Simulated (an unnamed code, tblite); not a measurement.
Removing and adding an electron: Ga(NH2tBu)Me3 (C7H20GaN). Total charge 0; singlet. Geometry: PBE-D4/def2-SVP. The unnamed code, gas phase; energy differences of separate SCF runs; the oxidised species was run as a doublet alone; the reduced species was run as a doublet alone.

```xyz
29

Ga    1.711    0.094    0.340
N    -0.221    0.539   -0.643
C    -1.567   -0.050   -0.353
C    -2.621    0.609   -1.261
C    -1.497   -1.557   -0.630
C    -1.895    0.213    1.121
H    -0.272    1.563   -0.534
H     0.004    0.392   -1.639
H    -2.674    1.704   -1.084
H    -3.629    0.189   -1.068
H    -2.387    0.442   -2.333
H    -1.223   -1.760   -1.687
H    -0.743   -2.046    0.016
H    -2.482   -2.026   -0.441
H    -1.151   -0.264    1.786
H    -1.901    1.301    1.344
H    -2.898   -0.187    1.367
C     1.992   -1.867    0.028
H     1.749   -2.176   -1.010
H     1.412   -2.510    0.722
H     3.065   -2.107    0.190
C     1.440    0.748    2.217
H     2.432    0.930    2.683
H     0.908    0.020    2.864
H     0.887    1.710    2.259
C     2.721    1.336   -0.883
H     2.371    2.389   -0.816
H     2.672    1.029   -1.950
H     3.797    1.345   -0.607
```

The xTB rows come from tblite. Correlated methods freeze 17 core orbitals; core or outer-core shells of Ga are correlated, in sets that lack core-valence functions.

```
            level  −HOMO (eV)  vertical IE (eV)  −LUMO (eV)  vertical EA (eV)  HOMO–LUMO gap (eV)  IE − EA (eV)                       remarks
         GFN1-xTB       10.43             12.95        4.21              2.08                6.22         10.87                             –
         GFN2-xTB        9.58             12.19        2.74              0.21                6.84         11.99                             –
PBE0-D4/def2-TZVP        6.68              8.50       -0.16             -1.29                6.83          9.79  HOMO above zero (-1 doublet)
```

Estimate the rows for PBE-D4/def2-TZVP, B2PLYP/def2-TZVP.


```json
{"level": "PBE-D4/def2-TZVP", "−HOMO (eV)": "5.47", "vertical IE (eV)": "–", "−LUMO (eV)": "0.65", "vertical EA (eV)": "-1.01", "HOMO–LUMO gap (eV)": "4.82", "IE − EA (eV)": "–", "remarks": "HOMO above zero (-1 doublet)"}
{"level": "B2PLYP/def2-TZVP", "−HOMO (eV)": "–", "vertical IE (eV)": "8.55", "−LUMO (eV)": "–", "vertical EA (eV)": "-1.42", "HOMO–LUMO gap (eV)": "–", "IE − EA (eV)": "9.97", "remarks": "–"}
```

Run but left out: PBE-D4/def2-TZVP (charge +1 doublet: an occupied level 0.27 eV above an empty one).   A HOMO above zero means that the electron is unbound at that level or that self-interaction error raises the level; the energy of removing that electron tells which. Raw xTB energy differences between charge states are shifted by several eV; the methods need an empirical correction for them. Sets without diffuse functions give affinities that are too small. A negative affinity means that the extra electron isn't bound; its size then hangs on the basis.

Run times (inputs of 29 atoms), on Arm Neoverse V2: PBE-D4/def2-TZVP single point in the unnamed code (2 runs), 9 to 18 s each on 4 threads; PBE0-D4/def2-TZVP single point in the unnamed code (3 runs), 15 to 49 s each on 4 threads. The times give a sense of scale, and aren't a controlled comparison. The hosts were shared with other jobs. The unnamed code was a development build.
